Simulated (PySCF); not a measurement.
Finite-field polarisability of As (arsenic, neutral)

[Ar] 3d10 4s2 4p3, high-spin 4S determinant. Calculation: PySCF 2.14, in aug-cc-pVTZ-PP with one added diffuse shell each of s, d, f type with ECP10MDF (7s5p5d3f, 68 functions); scalar relativity through the core potential. Frozen: 3s2 3p6 3d10. Energy changes in a uniform field (μhartree):

```
axis  F (au)        HF       MP2      CCSD   CCSD(T)
   x  0.0026  -102.594  -102.378  -102.432  -102.717
   x  0.0052  -410.758  -409.910  -410.128  -411.279
```

(1) Derive α along x at CCSD(T) from the two fields.

(2) And the mean polarisability at each level?

The same two fields give the second hyperpolarisability, to two digits from the fit; its basis error is larger: HF 17000, MP2 17000, CCSD 18000, CCSD(T) 18000 au.

Results:

(1) With ΔE = −αF²/2 − γF⁴/24, α = −(16 ΔE(F) − ΔE(2F))/(6F²) = 30.38 bohr³.

(2) HF 30.34, MP2 30.28, CCSD 30.30, CCSD(T) 30.38 bohr³. Reference: 30 ± 1 bohr³ (recommended; Schwerdtfeger and Nagle, table of static dipole polarizabilities (2023 update)).
